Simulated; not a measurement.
Isoelectronic series with 47 electrons, each ion in its NIST ground configuration. All-electron calculation, scalar-relativistic Kohn-Sham, SCAN, spin-polarised, spherical densities, finite nucleus; open shells are filled with parallel spins first (spin-orbit coupling, left out, can overturn this in heavy ions); meta-GGA in the generalised Kohn-Sham scheme; Fermi nuclear charge, rms radius of each element as measured or else 0.836 A^(1/3) + 0.57 fm. Program: a radial shooting solver on a logarithmic mesh with Libxc functionals. Total energies (hartree) and mean radii <r> (bohr):

ion    configuration  E (hartree)   4f up  4d down   4d up
Sm15+  [Kr] 4d10 4f1  -10359.6176  0.6711   0.6290  0.6287
Tb18+  [Kr] 4d10 4f1  -11599.1169  0.5879   0.5729  0.5725
Er21+  [Kr] 4d10 4f1  -12919.1353  0.5260   0.5263  0.5260
Lu24+  [Kr] 4d10 4f1  -14321.7437  0.4774   0.4870  0.4867
W27+   [Kr] 4d10 4f1  -15809.2259  0.4380   0.4534  0.4530
Ir30+  [Kr] 4d10 4f1  -17383.9623  0.4052   0.4241  0.4238
Hg33+  [Kr] 4d10 4f1  -19048.6982  0.3773   0.3984  0.3981
Bi36+  [Kr] 4d10 4f1  -20806.5285  0.3532   0.3757  0.3754
Rn39+  [Kr] 4d10 4f1  -22660.5964  0.3322   0.3554  0.3552
Ac42+  [Kr] 4d10 4f1  -24615.4803  0.3137   0.3372  0.3370
U45+   [Kr] 4d10 4f1  -26674.2886  0.2972   0.3207  0.3205
Am48+  [Kr] 4d10 4f1  -28843.1179  0.2824   0.3058  0.3056
Cf51+  [Kr] 4d10 4f1  -31127.8952  0.2691   0.2921  0.2920
Md54+  [Kr] 4d10 4f1  -33533.5275  0.2569   0.2796  0.2795

Cost: 14 timed runs behind this took 0.15 to 0.24 s of wall time each (median 0.17 s), on one thread (processor not recorded).
